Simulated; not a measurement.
Lr96+, 7 electrons, occupied as [He] 2s2 2p3 (the NIST ground configuration). Method: non-relativistic Kohn-Sham, LB94 model potential, spin-polarised, spherical densities, point nucleus; open shells are filled with parallel spins first (spin-orbit coupling, left out, can overturn this in heavy ions); relativity is left out, which matters for an element this heavy; computed with a radial shooting solver on a logarithmic mesh with Libxc functionals.

Radial electron density D(r) = 4 pi r^2 rho(r):

| r (bohr) | D(r) (e/bohr) | spin D(r) |
|---|---|---|
| 0.0006069 | 3.153 | 0.000501 |
| 0.0007532 | 4.712 | 0.000890 |
| 0.0009349 | 6.991 | 0.00165 |
| 0.00116 | 10.28 | 0.00320 |
| 0.00144 | 14.95 | 0.00645 |
| 0.001787 | 21.43 | 0.0134 |
| 0.0022 | 29.83 | 0.0277 |
| 0.002731 | 41.19 | 0.0595 |
| 0.003389 | 55.38 | 0.128 |
| 0.004207 | 72.06 | 0.275 |
| 0.005221 | 90.04 | 0.581 |
| 0.006479 | 107.0 | 1.20 |
| 0.008042 | 119.7 | 2.42 |
| 0.009981 | 124.4 | 4.71 |
| 0.01239 | 118.9 | 8.73 |
| 0.01537 | 104.6 | 15.3 |
| 0.01908 | 87.59 | 24.9 |
| 0.02368 | 76.91 | 37.1 |
| 0.02916 | 78.13 | 49.0 |
| 0.03618 | 88.04 | 57.3 |
| 0.04491 | 93.96 | 56.7 |
| 0.05574 | 83.33 | 45.5 |
| 0.06917 | 56.55 | 28.3 |
| 0.08585 | 27.42 | 12.8 |
| 0.1066 | 8.805 | 3.87 |
| 0.1322 | 1.706 | 0.716 |
| 0.1641 | 0.1775 | 0.0719 |
| 0.2037 | 0.008580 | 0.00339 |
| 0.2528 | 0.0001607 | 0.0000622 |

D(r) has 2 maxima, at r = 0.00990, 0.0442 bohr, and minima at 0.0257 bohr, inside which lie 2.26 electrons.

Time and hardware: the run behind this took 0.07 s on one thread (processor not recorded).
